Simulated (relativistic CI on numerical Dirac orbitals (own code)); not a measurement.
The 31-electron sequence from Lu⁴⁰⁺ to Th⁵⁹⁺

Method of calculation: Dirac-Coulomb-Breit CI, orbitals from a KLI potential per configuration, QED by a radiative potential, unscaled Slater integrals (own radial code, finite nucleus).

Configurations in the expansion (outside the closed core [Ar] 3d10): 4s²4p, 4s4p², 4p³, 4s²4d, 4s4p4d, 4s²4f, 4p4d², 4d³, 4d²4f. Double excitations out of closed p, d and f shells are left out; levels of such configurations are missing from the list, as are those of other unlisted configurations, and high levels can miss mixing partners.

Energies above each ion's lowest level, in eV. Levels are followed by their leading LS label, which can pass from one level to another where the coupling changes.

```csv
Ion,4s²4p ²P°1/2,4s²4p ²P°3/2,4s4p² ⁴P1/2,4s4p² ⁴P3/2,4s4p² ²D5/2
Lu⁴⁰⁺,0,78.47,90.19,155.64,164.28
Hf⁴¹⁺,0,84.598,92.726,163.92,172.77
Ta⁴²⁺,0,91.099,95.282,172.6,181.65
W⁴³⁺,0,97.994,97.859,181.69,190.95
Re⁴⁴⁺,0,105.3,100.46,191.23,200.69
Os⁴⁵⁺,0,113.04,103.08,201.21,210.88
Ir⁴⁶⁺,0,121.23,105.73,211.68,221.56
Pt⁴⁷⁺,0,129.9,108.4,222.65,232.73
Au⁴⁸⁺,0,139.06,111.1,234.14,244.43
Hg⁴⁹⁺,0,148.74,113.82,246.18,256.68
Tl⁵⁰⁺,0,158.97,116.57,258.79,269.5
Pb⁵¹⁺,0,169.77,119.35,272.01,282.92
Bi⁵²⁺,?,?,?,?,?
At⁵⁴⁺,0,205.88,127.87,315.54,327.08
Rn⁵⁵⁺,0,219.25,130.72,331.4,343.15
Fr⁵⁶⁺,0,233.34,133.65,348.06,360.02
Ra⁵⁷⁺,0,248.19,136.6,365.5,377.67
Ac⁵⁸⁺,0,263.83,139.62,383.8,396.17
Th⁵⁹⁺,0,280.3,142.59,402.87,415.46
```

Fill in the row of Bi⁵²⁺.

4s²4p ²P°1/2 0, 4s²4p ²P°3/2 181.17, 4s4p² ⁴P1/2 122.16, 4s4p² ⁴P3/2 285.85, 4s4p² ²D5/2 296.97 (eV).

The lowest level keeps the configuration 4s²4p and J = 1/2 throughout.

Between Z = 87 and 90 the energy of 4s²4p ²P°3/2 follows a local power law Z^5.4. For orientation: electrostatic splittings inside a shell grow about linearly with the screened charge, excitations that change n as its square, and fine structure as its fourth power; written in Z itself the exponents are larger, since the screened charge grows faster in proportion.

Cost: 19 timed runs behind this took 0.52 to 0.57 s of wall time each (median 0.54 s), on one thread of Arm Neoverse N1. The hosts were shared with other jobs.
